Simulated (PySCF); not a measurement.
C₄H₇FO. Atoms are numbered in the order given.

```xyz
13

C      1.7110    -0.5027     0.1712
C      0.3481     0.1226     0.0700
F      0.4506     1.4354     0.5083
C     -0.4941     0.0412    -1.2121
C     -1.5604    -0.5592    -0.2858
O     -0.6348    -0.5547     0.8240
H      2.0272    -0.4893     1.2249
H      2.4384     0.0664    -0.4260
H      1.6824    -1.5443    -0.1777
H     -0.7146     1.0209    -1.6571
H     -0.0990    -0.6443    -1.9750
H     -1.8983    -1.5814    -0.5245
H     -2.4396     0.0791    -0.0901
```

Geometry optimised at r2SCAN-D4/def2-SVP. The structure was generated by enumeration; whether it is a known compound was not checked.

Level of theory: B3LYP/def2-TZVP (PySCF).

Atomic charges (e):

| atom | meta-Löwdin | IAO | Löwdin |
|---|---|---|---|
| C1 | -0.35 | -0.43 | -0.26 |
| C2 | 0.50 | 0.51 | [?] |
| F3 | -0.33 | -0.34 | [?] |
| C4 | -0.25 | -0.31 | -0.20 |
| C5 | 0.02 | -0.03 | -0.26 |
| O6 | -0.41 | -0.43 | [?] |
| H7 | 0.13 | 0.16 | 0.14 |
| H8 | 0.12 | 0.15 | 0.13 |
| H9 | 0.12 | 0.15 | 0.13 |
| H10 | 0.12 | 0.15 | 0.14 |
| H11 | 0.12 | 0.14 | 0.13 |
| H12 | 0.11 | 0.14 | [?] |
| H13 | 0.11 | 0.14 | [?] |

Problem. Complete the blanks. (Estimate from the structure and the level; the computed values follow.)

Solution. 
- C2, Löwdin: -0.48
- F3, Löwdin: 0.12
- O6, Löwdin: 0.19
- H12, Löwdin: 0.12
- H13, Löwdin: 0.12

Computed Mayer and Wiberg (Löwdin basis) orders of the bonds:
```json
[
 {"bond": "C1–C2", "Mayer": "0.95", "Wiberg": "1.25"},
 {"bond": "C2–F3", "Mayer": "1.03", "Wiberg": "1.60"},
 {"bond": "C2–C4", "Mayer": "0.96", "Wiberg": "1.10"},
 {"bond": "C4–C5", "Mayer": "1.03", "Wiberg": "1.20"},
 {"bond": "C2–O6", "Mayer": "1.08", "Wiberg": "1.45"},
 {"bond": "C5–O6", "Mayer": "0.99", "Wiberg": "1.37"},
 {"bond": "C1–H7", "Mayer": "0.97", "Wiberg": "0.89"},
 {"bond": "C1–H8", "Mayer": "0.97", "Wiberg": "0.89"},
 {"bond": "C1–H9", "Mayer": "0.96", "Wiberg": "0.89"},
 {"bond": "C4–H10", "Mayer": "0.96", "Wiberg": "0.87"},
 {"bond": "C4–H11", "Mayer": "0.96", "Wiberg": "0.86"},
 {"bond": "C5–H12", "Mayer": "0.95", "Wiberg": "0.90"},
 {"bond": "C5–H13", "Mayer": "0.95", "Wiberg": "0.90"}
]
```
